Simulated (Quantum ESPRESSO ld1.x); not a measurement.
Results of a calculation; reference values are marked as such.
Species: Fr. Configuration: [Rn] 7s1. Level of theory: non-relativistic Kohn-Sham, LDA (Slater exchange, VWN5 correlation), spin-unpolarised, spherical densities, point nucleus; relativity is left out, which matters for an element this heavy (ld1.x of Quantum ESPRESSO 7.5).

Radial electron density D(r) = 4 pi r^2 rho(r):

```
   r/bohr * D(r) (the largest magnitude, 157, reaches the edge; | marks zero)
 0.001121 | *
 0.001556 |   *
 0.002177 |      *
 0.003022 |          *
 0.004195 |                 *
  0.00587 |                         *
 0.008149 |                                 *
   0.0114 |                                      *
  0.01583 |                                      *
  0.02197 |                                   *
  0.03075 |                                        *
  0.04268 |                                                   *
  0.05973 |                                                      *
  0.08292 |                                               *
   0.1151 |                                                  *
   0.1611 |                                                 *
   0.2236 |                                 *
   0.3129 |                                     *
   0.4343 |                           *
    0.603 |            *
   0.8437 |         *
    1.171 |    *
    1.639 | *
    2.275 | *
    3.158 |*
     4.42 *
    6.136 *
    8.586 *
    11.92 *
    16.55 *
```

D(r) has 4 maxima, at r = 0.0131, 0.0534, 0.135, 0.331 bohr, and minima at 0.0223, 0.0898, 0.240 bohr, inside which lie 1.92, 11.43, 30.72 electrons.

Time and hardware: the run behind this took 1.4 s (wall time) on one thread (processor not recorded).
